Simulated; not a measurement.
A run for the program: U-B3LYP/cc-pV(T+d)Z on AlH5O (SMILES O.[AlH3]), a point of a bond scan (R = 3.180 Å). Files ending in .json are basis or fitting sets from the Basis Set Exchange.

Input:
```yaml
crystal:
  periodic: [false, false, false]
  atoms:
    - {symbol: Al, position_ang: [-0.69794648, 0.35567590, -0.10877087]}
    - {symbol: H, position_ang: [-1.17342306, 1.36317642, 2.86928545]}
    - {symbol: H, position_ang: [-0.19695153, 1.43627868, -1.17086149]}
    - {symbol: H, position_ang: [-1.50817342, -0.89128246, -0.67101265]}
    - {symbol: O, position_ang: [1.06451191, -0.61188158, 0.22513145]}
    - {symbol: H, position_ang: [1.76118518, -0.07063377, 0.61838144]}
    - {symbol: H, position_ang: [1.43683357, -1.06252270, -0.54379479]}
basis:
  gaussian:
    orbitals: cc-pV_T+d_Z.json
hamiltonian:
  xc: {name: B3LYP}
magnetization: {spin_polarized: true, initial_magnetization: 0}
```

The head of its log:

```
WARN dft: RAYON_NUM_THREADS=1 ignored (pool sized by the plan → 1); use --threads N
Functional definition: B3LYP
integrals: 0.04 GiB planned
778 factors; their error is unknown
mean field: 0.51 GiB planned
mean field evaluation 1: about -8719.1510 eV, gradient 3.5e1 eV
mean field evaluation 2: about -8709.5820 eV, gradient 5.2e1 eV
```

Q: Give the final energy of this run.

A: -320.6091 hartree. Its determinant has ⟨S²⟩ = 0.38, a mixture of spin states.
